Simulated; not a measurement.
Reaction (substitution at a C–O bond): `C=CCOC(C)=O` + `CB(O)F` → `CB(F)OC(C)=O` + `C=CCO`

Gas-phase electronic energies from the program, PBE0-D4/def2-TZVP geometries. CCSD(T)/CBS adds triple-zeta CCSD(T) − MP2 to the extrapolated MP2 energy (def2 sets, frozen cores). Functionals use def2-TZVPP. One conformer a species, not always the lowest.

| level | ΔE (kcal/mol) |
| --- | --- |
| B2PLYP | 11.1 |
| HF/def2-TZVPP | 9.5 |
| HF/def2-QZVPP | 9.4 |
| CCSD/CBS(def2) | 10.5 |

(1) What does CCSD(T)/CBS give? (Best estimate.)

Largest T1 diagnostic among the species: 0.014.

Answers

(1) The program gave: +10.9 kcal/mol. The listed levels differ from it by 0.2, -1.4, -1.5, -0.4 kcal/mol.

In def2-TZVPP, CCSD(T) changes the Hartree–Fock value by +1.6 kcal/mol (the triples alone add +0.4 kcal/mol) and MP2 changes it by +2.2 kcal/mol.

CCSD(T)/CBS has its own doubt, a few kJ/mol and more with outer-core shells, so smaller differences from it don't rank the levels.

Wall-clock times of runs on species here: PBE0-D4/def2-TZVP vibrational analysis (2 runs), 60 s to 2.2 min each. They ran on 2 to 4 threads of Arm Neoverse V1 (where recorded). Some shared hosts; development build.
